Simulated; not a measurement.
The same ligand exchange along the group O, S, Se.

Computed with an electronic-structure code on PBE0-D4/def2-TZVP structures; ΔE is electronic, products minus reactants. CBS: MP2 limit from def2 TZ/QZ plus the TZ coupled-cluster correction, frozen cores. Functionals use def2-TZVPP. B3LYP here is the variant with VWN-RPA as its local correlation; programs differ in this. For Se outer-core shells are correlated without core-valence functions, which leaves a few kJ/mol of doubt a bond. Scalar relativity is left out up to krypton. One conformer a species, not always the lowest.

```csv
reaction,CCSD(T)/CBS(def2) (eV)
`[AlH2][O][SiH3]` + `CCNC` → `CC[N](C)[AlH2]` + `O[SiH3]`,0.74
`[AlH2][S][SiH3]` + `CCNC` → `CC[N](C)[AlH2]` + `[SiH3]S`,0.37
`[AlH2][Se][SiH3]` + `CCNC` → `CC[N](C)[AlH2]` + `[SiH3][SeH]`,?
```

**Question.** Fill in the missing values. (Best estimate.)

**Answer.** The calculation gave: `[AlH2][Se][SiH3]` + `CCNC` → `CC[N](C)[AlH2]` + `[SiH3][SeH]`: +0.44 eV.

Largest T1 diagnostic: 0.012, for `CC[N](C)[AlH2]`.

Wall-clock times of runs on species here: PBE0-D4/def2-TZVP vibrational analysis (8 runs), 22 s to 3 min each. They ran on 2 to 4 threads of various Arm Neoverse and Intel Xeon processors (where recorded). Some shared hosts; development build.
